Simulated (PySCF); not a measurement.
Computed shifts of a molecule C₄H₄F₂O₂, PBE/pcSseg-1 (PySCF), GIAO, gas phase, equivalent atoms averaged, in ppm (number of nuclei): ¹³C: 176.7 (1), 124.0 (1), 109.2 (1), 58.2 (1). ¹⁹F: -169.2 (2). ¹H: 6.13 (1), 5.91 (1), 3.80 (2). References: ¹³C against TMS (σ = 182.0 ppm); ¹⁷O against H2O (σ = 334.3 ppm); ¹⁹F against CFCl3 (σ = 133.6 ppm); ¹H against TMS (σ = 31.49 ppm), references at their B3LYP-D3(BJ)/def2-TZVP geometries, non-relativistic. Geometry optimised at B3LYP-D3(BJ)/def2-SVP. The values are those of a single conformer.

Task: Which structure fits?
(A) C=C1OC(C(F)F)O1
(B) O=C[C@@H]1CC(F)(F)O1
(C) F/C=C/C1(F)OCO1
(D) C[C@]1(F)OC=C(F)O1

Result: A, C=C1OC(C(F)F)O1
